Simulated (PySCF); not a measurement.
PySCF input for C4H7F, SMILES CC/C=C\F, HF/def2-TZVP. Coordinates come from a B3LYP-D3(BJ)/def2-SVP optimisation. Other conformers were not sampled.

```python
import numpy as np
from pyscf import gto, scf, dft, lo
from pyscf.data import radii
from pyscf.prop.polarizability import rks as pol

mol = gto.M(
    atom='''
    C    -1.95433133    0.87621069   -0.40531294
    C    -0.77539259   -0.02290526   -0.79836164
    C    -0.15545957   -0.71977335    0.37843958
    C     1.10391733   -0.57411612    0.78537016
    F     1.98155029    0.22221681    0.15119208
    H    -2.40529054    1.34834481   -1.29244750
    H    -1.62997422    1.67589587    0.27915432
    H    -2.74393420    0.30077951    0.10573728
    H    -1.12773417   -0.78254979   -1.52000552
    H    -0.00543311    0.56795073   -1.31770674
    H    -0.78270300   -1.39124594    0.97409675
    H     1.54871369   -1.07562215    1.64963176
    ''',
    basis='def2-TZVP',
    charge=0,
    spin=0,
    max_memory=1600,
    verbose=4,
)
mf = scf.RHF(mol).density_fit(auxbasis='def2-universal-jkfit')
mf.conv_tol = 1e-10
mf.max_cycle = 100
mf.kernel()
mf.analyze()

# [left out here: the lines that compute and print the populations, bond orders and multipoles]
```

Log of the run:

```
PySCF version 2.14.0

[INPUT] verbose = 4
[INPUT] num. atoms = 12
[INPUT] num. electrons = 40
[INPUT] charge = 0
[INPUT] spin (= nelec alpha-beta = 2S) = 0
[INPUT] symmetry False subgroup None
[INPUT] Mole.unit = angstrom
[INPUT] Symbol           X                Y                Z      unit          X                Y                Z       unit  Magmom
[INPUT]  1 C     -1.954331330000   0.876210690000  -0.405312940000 AA   -3.693150970357   1.655798231516  -0.765930451342 Bohr   0.0
[INPUT]  2 C     -0.775392590000  -0.022905260000  -0.798361640000 AA   -1.465279634117  -0.043284668212  -1.508684847959 Bohr   0.0
[INPUT]  3 C     -0.155459570000  -0.719773350000   0.378439580000 AA   -0.293776010743  -1.360174503261   0.715147160895 Bohr   0.0
[INPUT]  4 C      1.103917330000  -0.574116120000   0.785370160000 AA    2.086101417861  -1.084922230498   1.484134508806 Bohr   0.0
[INPUT]  5 F      1.981550290000   0.222216810000   0.151192080000 AA    3.744587350152   0.419928911175   0.285711623403 Bohr   0.0
[INPUT]  6 H     -2.405290540000   1.348344810000  -1.292447500000 AA   -4.545340370607   2.548002412379  -2.442371805379 Bohr   0.0
[INPUT]  7 H     -1.629974220000   1.675895870000   0.279154320000 AA   -3.080204865902   3.166984207590   0.527525211289 Bohr   0.0
[INPUT]  8 H     -2.743934200000   0.300779510000   0.105737280000 AA   -5.185284141828   0.568390897781   0.199814500356 Bohr   0.0
[INPUT]  9 H     -1.127734170000  -0.782549790000  -1.520005520000 AA   -2.131108722614  -1.478804781936  -2.872394140627 Bohr   0.0
[INPUT] 10 H     -0.005433110000   0.567950730000  -1.317706740000 AA   -0.010267089905   1.073271331947  -2.490104851093 Bohr   0.0
[INPUT] 11 H     -0.782703000000  -1.391245940000   0.974096750000 AA   -1.479094306875  -2.629073798513   1.840776076329 Bohr   0.0
[INPUT] 12 H      1.548713690000  -1.075622150000   1.649631760000 AA    2.926644719465  -2.032631277016   3.117352232784 Bohr   0.0

nuclear repulsion = 169.733246096408
number of shells = 83
number of NR pGTOs = 286
number of NR cGTOs = 197
basis = def2-TZVP
ecp = {}


[settings echo left out]
init E= -255.735522479009
  HOMO = -0.232172956082366  LUMO = 0.0762850464751956  gap/eV = 8.39357
cycle= 1 E= -254.981505825112  delta_E= 0.754  |g|= 0.539  |ddm|= 2.33
  HOMO = -0.396693311985988  LUMO = 0.115876099448647  gap/eV = 13.94772
cycle= 2 E= -255.045204419363  delta_E= -0.0637  |g|= 0.279  |ddm|= 0.524
  HOMO = -0.363461941298077  LUMO = 0.135061714206867  gap/eV = 13.56552
cycle= 3 E= -255.057980857103  delta_E= -0.0128  |g|= 0.0682  |ddm|= 0.177
  HOMO = -0.360700906017676  LUMO = 0.138406464826417  gap/eV = 13.58140
cycle= 4 E= -255.059268950411  delta_E= -0.00129  |g|= 0.0135  |ddm|= 0.0683
  HOMO = -0.363773057905156  LUMO = 0.137840332032613  gap/eV = 13.64960
cycle= 5 E= -255.059332348359  delta_E= -6.34e-05  |g|= 0.004  |ddm|= 0.0181
  HOMO = -0.363372866629781  LUMO = 0.137820889324338  gap/eV = 13.63818
cycle= 6 E= -255.059340654872  delta_E= -8.31e-06  |g|= 0.00129  |ddm|= 0.00647
  HOMO = -0.363321604690139  LUMO = 0.137814063845813  gap/eV = 13.63660
cycle= 7 E= -255.059341917814  delta_E= -1.26e-06  |g|= 0.000604  |ddm|= 0.00272
  HOMO = -0.363365756554938  LUMO = 0.137776257709875  gap/eV = 13.63677
cycle= 8 E= -255.059342094692  delta_E= -1.77e-07  |g|= 0.000159  |ddm|= 0.00107
  HOMO = -0.363335226104663  LUMO = 0.137777878562105  gap/eV = 13.63598
cycle= 9 E= -255.059342113211  delta_E= -1.85e-08  |g|= 6.33e-05  |ddm|= 0.000347
  HOMO = -0.363333870130322  LUMO = 0.137774375502357  gap/eV = 13.63585
cycle= 10 E= -255.059342115486  delta_E= -2.27e-09  |g|= 1.88e-05  |ddm|= 0.00014
  HOMO = -0.363335797632136  LUMO = 0.137773479306165  gap/eV = 13.63588
cycle= 11 E= -255.059342115738  delta_E= -2.52e-10  |g|= 5.9e-06  |ddm|= 4.85e-05
  HOMO = -0.363334895327565  LUMO = 0.137773260797652  gap/eV = 13.63585
cycle= 12 E= -255.059342115757  delta_E= -1.91e-11  |g|= 1.77e-06  |ddm|= 1.28e-05
  HOMO = -0.363335276989503  LUMO = 0.137773221114869  gap/eV = 13.63586
Extra cycle  E= -255.059342115758  delta_E= -1.76e-12  |g|= 8.8e-07  |ddm|= 2.5e-06
converged SCF energy = -255.059342115758
**** SCF Summaries ****
Total Energy =                        -255.059342115758483
Nuclear Repulsion Energy =             169.733246096407555
One-electron Energy =                 -684.845775363538678
Two-electron Energy =                  260.053187151372640
Two-electron Coulomb Energy =          293.361222154138318
DFT Exchange-Correlation Energy =      -33.308035002765678
HOMO-LUMO gap [eV] =                    13.635856779820482
**** MO energy ****
MO #1   energy= -26.2993418678526  occ= 2
MO #2   energy= -11.3146706855544  occ= 2
MO #3   energy= -11.2364964342739  occ= 2
MO #4   energy= -11.233749336174   occ= 2
MO #5   energy= -11.2220343374424  occ= 2
MO #6   energy= -1.61800744476545  occ= 2
MO #7   energy= -1.08546292670747  occ= 2
MO #8   energy= -0.995853828798658 occ= 2
MO #9   energy= -0.866485227943663 occ= 2
[...]
pop of  1 C 1s            1.99999
pop of  1 C 2s            0.99448
pop of  1 C 3s            0.00242
pop of  1 C 4s            0.00092
pop of  1 C 5s            0.00004
pop of  1 C 2px           1.04568
pop of  1 C 2py           1.05299
pop of  1 C 2pz           1.02997
pop of  1 C 3px           0.00321
pop of  1 C 3py           0.00238
pop of  1 C 3pz           0.00274
pop of  1 C 4px           0.00046
pop of  1 C 4py           0.00040
pop of  1 C 4pz           0.00050
pop of  1 C 3dxy          0.00245
pop of  1 C 3dyz          0.00240
pop of  1 C 3dz^2         0.00103
pop of  1 C 3dxz          0.00182
pop of  1 C 3dx2-y2       0.00052
pop of  1 C 4dxy          0.00029
pop of  1 C 4dyz          0.00043
pop of  1 C 4dz^2         0.00013
pop of  1 C 4dxz          0.00032
pop of  1 C 4dx2-y2       0.00029
pop of  1 C 4f-3          0.00035
pop of  1 C 4f-2          0.00124
pop of  1 C 4f-1          0.00038
pop of  1 C 4f+0          0.00013
pop of  1 C 4f+1          0.00011
pop of  1 C 4f+2          0.00011
pop of  1 C 4f+3          0.00007
pop of  2 C 1s            1.99999
pop of  2 C 2s            0.98722
pop of  2 C 3s            0.00372
pop of  2 C 4s            0.00044
pop of  2 C 5s            0.00014
pop of  2 C 2px           1.04936
pop of  2 C 2py           1.03938
pop of  2 C 2pz           1.03259
pop of  2 C 3px           0.00544
pop of  2 C 3py           0.00633
pop of  2 C 3pz           0.00532
pop of  2 C 4px           0.00076
pop of  2 C 4py           0.00041
pop of  2 C 4pz           0.00031
pop of  2 C 3dxy          0.00256
pop of  2 C 3dyz          0.00267
pop of  2 C 3dz^2         0.00161
pop of  2 C 3dxz          0.00182
pop of  2 C 3dx2-y2       0.00217
pop of  2 C 4dxy          0.00030
pop of  2 C 4dyz          0.00011
pop of  2 C 4dz^2         0.00023
pop of  2 C 4dxz          0.00048
pop of  2 C 4dx2-y2       0.00024
pop of  2 C 4f-3          0.00024
pop of  2 C 4f-2          0.00065
pop of  2 C 4f-1          0.00020
pop of  2 C 4f+0          0.00036
pop of  2 C 4f+1          0.00037
pop of  2 C 4f+2          0.00039
pop of  2 C 4f+3          0.00049
pop of  3 C 1s            1.99999
pop of  3 C 2s            0.95002
pop of  3 C 3s            0.00621
pop of  3 C 4s            0.00061
pop of  3 C 5s            0.00021
pop of  3 C 2px           0.92125
pop of  3 C 2py           0.90148
pop of  3 C 2pz           0.97417
pop of  3 C 3px           0.00939
pop of  3 C 3py           0.00579
pop of  3 C 3pz           0.00566
pop of  3 C 4px           0.00060
pop of  3 C 4py           0.00030
pop of  3 C 4pz           0.00065
pop of  3 C 3dxy          0.00322
pop of  3 C 3dyz          0.00299
pop of  3 C 3dz^2         0.00208
pop of  3 C 3dxz          0.00446
pop of  3 C 3dx2-y2       0.00488
pop of  3 C 4dxy          0.00044
pop of  3 C 4dyz          0.00007
pop of  3 C 4dz^2         0.00025
pop of  3 C 4dxz          0.00048
pop of  3 C 4dx2-y2       0.00011
pop of  3 C 4f-3          0.00037
pop of  3 C 4f-2          0.00063
pop of  3 C 4f-1          0.00048
pop of  3 C 4f+0          0.00028
pop of  3 C 4f+1          0.00045
pop of  3 C 4f+2          0.00041
pop of  3 C 4f+3          0.00064
pop of  4 F 1s            1.99999
pop of  4 F 2s            1.82705
pop of  4 F 3s            0.00344
pop of  4 F 4s            0.00077
pop of  4 F 5s            0.00001
pop of  4 F 2px           1.79456
pop of  4 F 2py           1.81220
pop of  4 F 2pz           1.87100
pop of  4 F 3px           0.00268
pop of  4 F 3py           0.00214
pop of  4 F 3pz           0.00308
pop of  4 F 4px           0.00093
pop of  4 F 4py           0.00112
pop of  4 F 4pz           0.00106
pop of  4 F 3dxy          0.00258
pop of  4 F 3dyz          0.00145
pop of  4 F 3dz^2         0.00079
pop of  4 F 3dxz          0.00183
pop of  4 F 3dx2-y2       0.00099
pop of  4 F 4dxy          0.00024
pop of  4 F 4dyz          0.00014
pop of  4 F 4dz^2         0.00009
pop of  4 F 4dxz          0.00016
pop of  4 F 4dx2-y2       0.00010
pop of  4 F 4f-3          0.00006
pop of  4 F 4f-2          0.00012
pop of  4 F 4f-1          0.00002
pop of  4 F 4f+0          0.00005
pop of  4 F 4f+1          0.00003
pop of  4 F 4f+2          0.00003
pop of  4 F 4f+3          0.00005
pop of  5 H 1s            0.90037
pop of  5 H 2s            0.00426
pop of  5 H 3s            0.00171
pop of  5 H 2px           0.00025
pop of  5 H 2py           0.00027
pop of  5 H 2pz           0.00077
pop of  6 H 1s            0.89992
pop of  6 H 2s            0.00429
pop of  6 H 3s            0.00178
pop of  6 H 2px           0.00011
pop of  6 H 2py           0.00070
pop of  6 H 2pz           0.00050
pop of  7 H 1s            0.90717
pop of  7 H 2s            0.00404
pop of  7 H 3s            0.00168
pop of  7 H 2px           0.00074
pop of  7 H 2py           0.00029
pop of  7 H 2pz           0.00029
pop of  8 H 1s            0.90122
pop of  8 H 2s            0.00432
pop of  8 H 3s            0.00183
pop of  8 H 2px           0.00013
pop of  8 H 2py           0.00058
pop of  8 H 2pz           0.00067
pop of  9 H 1s            0.89051
pop of  9 H 2s            0.00488
pop of  9 H 3s            0.00196
pop of  9 H 2px           0.00065
pop of  9 H 2py           0.00039
pop of  9 H 2pz           0.00037
pop of  10 H 1s           0.88020
pop of  10 H 2s           0.00538
pop of  10 H 3s           0.00202
pop of  10 H 2px          0.00057
pop of  10 H 2py          0.00061
pop of  10 H 2pz          0.00049
pop of  11 H 1s           0.87273
pop of  11 H 2s           0.00754
pop of  11 H 3s           0.00261
pop of  11 H 2px          0.00054
pop of  11 H 2py          0.00052
pop of  11 H 2pz          0.00110
 [note: PySCF takes these on meta-Lowdin orbitals]
 ** Mulliken atomic charges  **
charge of    0C =     -0.26717
charge of    1C =     -0.14826
charge of    2C =     -0.14629
charge of    3C =      0.20144
charge of    4F =     -0.32878
charge of    5H =      0.09237
charge of    6H =      0.09270
charge of    7H =      0.08579
charge of    8H =      0.09126
charge of    9H =      0.10124
charge of   10H =      0.11074
charge of   11H =      0.11495
Dipole moment(X, Y, Z, Debye): -1.24728, -0.78408,  0.49634
Mulliken charges [-0.3216 -0.0766 -0.2175  0.1223 -0.2794  0.1095  0.1068  0.0942  0.0908
  0.1148  0.1274  0.1293] spin [0. 0. 0. 0. 0. 0. 0. 0. 0. 0. 0. 0.]
lowdin charges [-0.2847 -0.258  -0.1899 -0.2437  0.1008  0.1115  0.1135  0.1101  0.1327
  0.1372  0.1457  0.1249] spin [0. 0. 0. 0. 0. 0. 0. 0. 0. 0. 0. 0.]
meta_lowdin charges [-0.2672 -0.1483 -0.1463  0.2014 -0.3288  0.0924  0.0927  0.0858  0.0913
  0.1012  0.1107  0.115 ] spin [0. 0. 0. 0. 0. 0. 0. 0. 0. 0. 0. 0.]
IAO charges [-0.3502 -0.2107 -0.1793  0.1852 -0.3373  0.1208  0.1213  0.1138  0.1199
  0.1308  0.1409  0.1448] spin [0. 0. 0. 0. 0. 0. 0. 0. 0. 0. 0. 0.]
bond order C1-C2: Mayer 0.968, Wiberg (Lowdin) 1.262
bond order C1-C3: Mayer -0.002, Wiberg (Lowdin) 0.148
bond order C2-C3: Mayer 0.932, Wiberg (Lowdin) 1.215
bond order C2-C4: Mayer -0.009, Wiberg (Lowdin) 0.212
bond order C3-C4: Mayer 1.998, Wiberg (Lowdin) 2.109
bond order C3-F5: Mayer -0.014, Wiberg (Lowdin) 0.144
bond order C4-F5: Mayer 0.932, Wiberg (Lowdin) 1.678
bond order C1-H6: Mayer 0.988, Wiberg (Lowdin) 0.915
bond order C1-H7: Mayer 0.984, Wiberg (Lowdin) 0.914
bond order C1-H8: Mayer 0.986, Wiberg (Lowdin) 0.914
bond order C2-H9: Mayer 0.988, Wiberg (Lowdin) 0.846
bond order C2-H10: Mayer 0.984, Wiberg (Lowdin) 0.847
bond order C3-H11: Mayer 0.955, Wiberg (Lowdin) 0.827
bond order C4-H11: Mayer 0.010, Wiberg (Lowdin) 0.126
bond order C3-H12: Mayer -0.030, Wiberg (Lowdin) 0.109
bond order C4-H12: Mayer 0.996, Wiberg (Lowdin) 0.882
dipole / D [-1.2473 -0.7841  0.4963] traceless quadrupole (Buckingham) / D A [[-2.6274 -0.9479  2.5854]
 [-0.9479  0.2324 -2.769 ]
 [ 2.5854 -2.769   2.395 ]]
ESP charges [-0.4756  0.4803 -0.4657 -0.0207 -0.1493  0.0893  0.133   0.1148 -0.0447
 -0.0238  0.1876  0.1748]
Isotropic polarizability 48.528667973
Polarizability anisotropy 16.3769651086
 [note: both in bohr^3. PySCF takes this anisotropy from the diagonal elements alone, so it depends on the axes; the off-diagonal elements (xy -1.57, xz 7.13, yz -2.89) make the rotation-invariant anisotropy larger]
```

Self-consistency was reached.
